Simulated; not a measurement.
Program: an electronic-structure code.

Input:

```yaml
crystal:
  periodic: [false, false, false]
  atoms:
    - { symbol: C, position_ang: [-1.86257, -0.20816, 1.249124] }
    - { symbol: O, position_ang: [-1.717662, 0.411652, -0.024618] }
    - { symbol: C, position_ang: [-0.544325, 0.080827, -0.701276] }
    - { symbol: O, position_ang: [0.584987, 0.629653, -0.034386] }
    - { symbol: Ge, position_ang: [2.271067, 0.24208, -0.586187] }
    - { symbol: H, position_ang: [-2.858609, 0.081182, 1.637941] }
    - { symbol: H, position_ang: [-1.082154, 0.125685, 1.967647] }
    - { symbol: H, position_ang: [-1.818579, -1.322555, 1.172479] }
    - { symbol: H, position_ang: [-0.658462, 0.513812, -1.723911] }
    - { symbol: H, position_ang: [-0.436477, -1.037303, -0.78967] }
    - { symbol: H, position_ang: [2.484703, -1.302566, -0.564559] }
    - { symbol: H, position_ang: [3.170023, 0.96632, 0.442889] }
    - { symbol: H, position_ang: [2.488458, 0.784672, -2.030973] }
basis:
  gaussian: { orbitals: def2-SVP }
hamiltonian:
  xc: revpbe
neb:
  order_check: false
  images: 9
  f_tol: 0.05
  max_iterations: 8
  final_atoms:
    - { symbol: H, position_ang: [2.31178981, 0.24771241, -2.16674621] }
    - { symbol: H, position_ang: [0.95051586, 1.50951476, 0.31757379] }
    - { symbol: H, position_ang: [2.39549391, -1.55048084, -0.71391223] }
    - { symbol: H, position_ang: [-0.2076179, -0.8681166, -0.75773979] }
    - { symbol: H, position_ang: [-0.292882, 0.77765235, -1.54483629] }
    - { symbol: H, position_ang: [-1.91459395, -1.27553978, 0.93526918] }
    - { symbol: H, position_ang: [-0.94703471, -0.1946481, 2.01593371] }
    - { symbol: H, position_ang: [-2.68184885, 0.18512167, 1.67540828] }
    - { symbol: Ge, position_ang: [2.93048484, -0.02338026, -0.68712334] }
    - { symbol: O, position_ang: [0.93352987, 0.54299157, 0.160205] }
    - { symbol: C, position_ang: [-0.28929613, 0.227304, -0.58100552] }
    - { symbol: O, position_ang: [-1.4217982, 0.60560086, 0.11743509] }
    - { symbol: C, position_ang: [-1.74634255, -0.21843305, 1.24403834] }
  initial_path: idpp
```

Run as:

```bash
$ dft run input.yaml --threads 2 --pin off --max-ram 3072MiB --backend cpu --events-out ev --progress --plain --runs-dir out
```

**Question.** What happens when this is run?

**Answer.** The input was rejected before any iteration.

```
Error: 10 input errors — fix all and re-run
  1. invalid value for `neb.final_atoms`: atom 0 is H but atom 0 of crystal.atoms is C — the final endpoint must list the same atoms in the same order
  2. invalid value for `neb.final_atoms`: atom 1 is H but atom 1 of crystal.atoms is O — the final endpoint must list the same atoms in the same order
  3. invalid value for `neb.final_atoms`: atom 2 is H but atom 2 of crystal.atoms is C — the final endpoint must list the same atoms in the same order
  4. invalid value for `neb.final_atoms`: atom 3 is H but atom 3 of crystal.atoms is O — the final endpoint must list the same atoms in the same order
  5. invalid value for `neb.final_atoms`: atom 4 is H but atom 4 of crystal.atoms is Ge — the final endpoint must list the same atoms in the same order
  6. invalid value for `neb.final_atoms`: atom 8 is Ge but atom 8 of crystal.atoms is H — the final endpoint must list the same atoms in the same order
  7. invalid value for `neb.final_atoms`: atom 9 is O but atom 9 of crystal.atoms is H — the final endpoint must list the same atoms in the same order
  8. invalid value for `neb.final_atoms`: atom 10 is C but atom 10 of crystal.atoms is H — the final endpoint must list the same atoms in the same order
  9. invalid value for `neb.final_atoms`: atom 11 is O but atom 11 of crystal.atoms is H — the final endpoint must list the same atoms in the same order
 10. invalid value for `neb.final_atoms`: atom 12 is C but atom 12 of crystal.atoms is H — the final endpoint must list the same atoms in the same order
```

Run time: the revPBE/def2-SVP path search behind this (13 atoms in its input) lasted 0.02 s of wall time on 2 threads of AMD EPYC 9R45 (Zen 5). The host was shared, so the time is rough. The program was a development build.
